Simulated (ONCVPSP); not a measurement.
## How hard is this Cm (Z = 96) ONCV potential?

```json
{
  "Element": "curium (Cm)",
  "Generator": "ONCVPSP 4.0.1",
  "Type": "optimised norm-conserving Vanderbilt (ONCV)",
  "Functional": "PBEsol",
  "Relativity": "fully relativistic",
  "Frozen core": "[Xe] 4f14",
  "Valence charge": "28",
  "Reference configuration": "5d10 5f8 6s2 6p6 7s2",
  "Partial waves": "6s+7s: rc 2.20 bohr, ncon 4, nbas 8, qcut 6.9 1/bohr, 2 projectors; 6p: rc 1.70 bohr, ncon 5, nbas 9, qcut 4.7 1/bohr, 2 projectors, debl 3.8 Ha; 5d: rc 1.05 bohr, ncon 4, nbas 9, qcut 16.9 1/bohr, 2 projectors, debl 0.7 Ha; 5f: rc 1.25 bohr, ncon 5, nbas 9, qcut 13.8 1/bohr, 2 projectors, debl 3.2 Ha",
  "Local potential": "polynomial inside 1.00 bohr (lpopt 5, dvloc0 0 Ha)",
  "Core correction": "Teter function fitted to the true core (icmod 2), fcfact 0.25"
}
```

Open shells are filled in proportion to 2j + 1.

In the d channel the program set the typed energies aside and used -4.091, 0.250 Ha (j = l + 1/2; the other j can differ).

For each optimised wave give the share of its norm inside rc, the residual kinetic energy above qcut (Ha) and the cutoffs (Ha) for errors of 10, 1, 0.1 and 0.01 mHa per electron.

```csv
wave,norm inside rc,residual KE,10 mHa,1 mHa,0.1 mHa,0.01 mHa
6s,0.958,3.2e-08,10.8,14.1,16.8,19.1
7s,0.064,2.1e-08,8.3,12.7,16.0,18.7
6p j=3/2,0.484,7.0e-03,10.4,36.0,78.5,90.7
p projector 2 j=3/2,0.088,2.0e-02,12.4,46.9,109.3,122.4
6p j=1/2,0.680,1.5e-02,13.1,74.6,90.0,99.6
p projector 2 j=1/2,0.100,2.9e-02,13.9,42.1,84.2,97.2
5d j=5/2,0.810,2.5e-08,41.4,82.4,100.5,113.7
d projector 2 j=5/2,0.049,3.4e-09,34.3,62.3,90.3,107.3
5d j=3/2,0.839,2.6e-08,42.7,79.4,99.5,113.2
d projector 2 j=3/2,0.049,6.2e-09,37.2,48.6,90.3,108.4
5f j=7/2,0.552,3.2e-06,57.0,70.1,80.5,89.5
f projector 2 j=7/2,0.068,4.5e-06,53.8,69.2,81.5,91.7
5f j=5/2,0.583,2.1e-06,58.3,71.2,81.3,89.3
f projector 2 j=5/2,0.067,5.0e-06,54.9,70.1,82.2,92.3
```

The occupied waves need 82 Ha and 101 Ha for 1 and 0.1 mHa. Note: ghosts flagged at negative energy: s at -421.5 eV, p3/2 at -83.1 eV, p1/2 at -9.0 eV; no localised positive-energy state flagged. A true bound ghost makes a file unfit for plane-wave use. 3 of 4 tests not solved or not reliable.

The ONCVPSP run behind this took 14 s on one thread (processor not recorded).
